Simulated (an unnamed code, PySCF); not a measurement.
Series GeXY, Y = amino, computed as singlets and as triplets. Gas-phase values, no solvent. One relaxed conformer stands for each flexible species; it need not be the lowest. Strings in code marks are SMILES.

Quantity: adiabatic spin-state energy, in kcal/mol.

Level 1: CAM-B3LYP/cc-pVTZ // PBE0-D3(BJ)/def2-TZVP (unnamed code)
Level 2: PBE-D3(BJ)/def2-TZVP // PBE0-D3(BJ)/def2-TZVP (PySCF)
Level 3: PBE/cc-pVTZ // PBE0-D3(BJ)/def2-TZVP (unnamed code)
Level 4: B3LYP/6-311+G** (LANL2DZ on Ge) // PBE0-D3(BJ)/def2-TZVP (PySCF)

```json
[
 {"species": "`[BH2][Ge][NH2]`: multiplicity 3 minus multiplicity 1", "level 1": "18.6", "level 2": "14.1", "level 3": "14.3", "level 4": "17.4"},
 {"species": "`[NH2][Ge][CH]=O`: multiplicity 3 minus multiplicity 1", "level 1": "34.0", "level 2": "25.3", "level 3": "?", "level 4": "30.3"},
 {"species": "`[NH2][Ge][NH2]`: multiplicity 3 minus multiplicity 1", "level 1": "59.6", "level 2": "55.6", "level 3": "54.6", "level 4": "?"},
 {"species": "`[NH2][Ge][SiH3]`: multiplicity 3 minus multiplicity 1", "level 1": "34.1", "level 2": "32.7", "level 3": "?", "level 4": "32.9"},
 {"species": "`[C-]#[N+][Ge][NH2]`: multiplicity 3 minus multiplicity 1", "level 1": "62.0", "level 2": "57.2", "level 3": "?", "level 4": "?"}
]
```

### Question
Complete the blanks.

### Answer

- `[NH2][Ge][CH]=O`: multiplicity 3 minus multiplicity 1, level 3: 25.7
- `[NH2][Ge][NH2]`: multiplicity 3 minus multiplicity 1, level 4: 57.6
- `[NH2][Ge][SiH3]`: multiplicity 3 minus multiplicity 1, level 3: 32.6
- `[C-]#[N+][Ge][NH2]`: multiplicity 3 minus multiplicity 1, level 3: 56.6
- `[C-]#[N+][Ge][NH2]`: multiplicity 3 minus multiplicity 1, level 4: 58.2
